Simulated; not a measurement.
Reactions of AlFH2O2 (`[OH][Al]([OH])[F]`).

Isolated molecules relaxed with PBE0-D4/def2-TZVP; ΔE leaves out vibrations. CBS: MP2 limit from def2 TZ/QZ plus the TZ coupled-cluster correction, frozen cores. This one scheme is used for every species. def2 core potentials past Kr. For Ge, I outer-core shells are correlated without core-valence functions, which leaves a few kJ/mol of doubt a bond. Scalar relativity is left out up to krypton. One conformer a species, not always the lowest. Close contacts that the SMILES don't draw, and that count in the energies: Cl···Al 2.59 Å in `[OH][Al]([F])[CH2]Cl`.

**Question.** Order these by ΔE at CCSD(T)/CBS, lowest first. (An estimate is asked.)
A. `[OH][Al]([OH])[F]` + `C[CH2][Ge][Cl]` → `C[CH2][Al]([OH])[OH]` + `[F][Ge][Cl]`
B. `[OH][Al]([OH])[F]` + H–F → `[OH][Al]([F])[F]` + H₂O
C. `[OH][Al]([OH])[F]` + `FCCI` → `[OH][Al]([F])[CH2]CF` + `OI`
D. `[OH][Al]([OH])[F]` + `O[B-]1(Cl)OC(C(F)(F)F)=CC(C(F)(F)F)=[O+]1` → `[OH][Al-]1([F])[O]C(C(F)(F)F)=CC(C(F)(F)F)=[O+]1` + `OB(O)Cl`
E. `[OH][Al]([OH])[F]` + `COCS[SiH3]` → `C[O][Al]([OH])[OH]` + `FCS[SiH3]`
F. `[OH][Al]([OH])[F]` + `S[SiH](Cl)CCl` → `[OH][Al]([F])[CH2]Cl` + `O[SiH](S)Cl`
G. `[OH][Al]([OH])[F]` + `N[SiH]1C=C1S` → `[NH2][Al]([OH])[F]` + `O[SiH]1C=C1S`

**Answer.** D (-34.2 kcal/mol), B (-11.0 kcal/mol), G (+1.0 kcal/mol), F (+6.6 kcal/mol), A (+14.1 kcal/mol), E (+18.7 kcal/mol), C (+56.9 kcal/mol).

Largest T1 diagnostic: 0.015, for `O[B-]1(Cl)OC(C(F)(F)F)=CC(C(F)(F)F)=[O+]1`.

Wall-clock times of runs on species here (2 to 18 atoms): PBE0-D4/def2-TZVP relaxation (22 runs), 0.76 to 71 s each on 2 to 11 threads, plus one NVIDIA H100 GPU for 2 of the runs; PBE0-D4/def2-TZVP vibrational analysis (17 runs), 0.8 s to 6.2 min each on 2 to 4 threads. They ran on various AMD EPYC and Arm Neoverse processors (where recorded). Some hosts were shared with other jobs. The program was a development build.
